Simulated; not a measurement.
Values are calculated unless marked as measured or tabulated.
Ionisation of neutral rutherfordium, [Rn] 5f14 6d2 7s2, to [Rn] 5f14 6d1 7s2 as the strength of local exchange is varied. Level of theory: scalar-relativistic Kohn-Sham, Slater X-alpha exchange (alpha = 2/3 is LDA exchange), no correlation, spin-polarised, spherical densities, point nucleus; open shells are filled with parallel spins first (spin-orbit coupling, left out, can overturn this in heavy ions) (a radial shooting solver on a logarithmic mesh with Libxc functionals).

| alpha | E(Rf) (hartree) | exchange (hartree) | IE (eV) | -e of the level emptied (eV) | <r> of it (bohr) |
|---|---|---|---|---|---|
| 0.577 | -38418.3859 | -486.9510 | 4.368 | 1.238 (6d) | 3.060 |
| 0.611 | -38447.4033 | -516.0619 | 4.658 | 1.453 (6d) | 2.984 |
| 0.657 | -38486.6995 | -555.5205 | 5.067 | 1.765 (6d) | 2.892 |
| 0.667 | -38495.2478 | -564.1096 | 5.158 | 1.837 (6d) | 2.873 |
| 0.941 | -38730.2600 | -800.9956 | 7.944 | 4.169 (6d) | 2.495 |
| 1.019 | -38797.4388 | -868.9743 | 8.834 | 4.953 (6d) | 2.417 |

NIST Atomic Spectra Database: 6.02 +/- 0.04 eV (theoretical). The Delta-SCF value meets it near alpha = 0.75. Open shells are spherical and high-spin; term and fine-structure splittings are not resolved. Spin-orbit splitting is averaged out at the scalar-relativistic level.

Time and hardware: 12 timed runs behind this needed 0.57 to 0.64 s of wall time each (median 0.6 s), on one thread (processor not recorded).
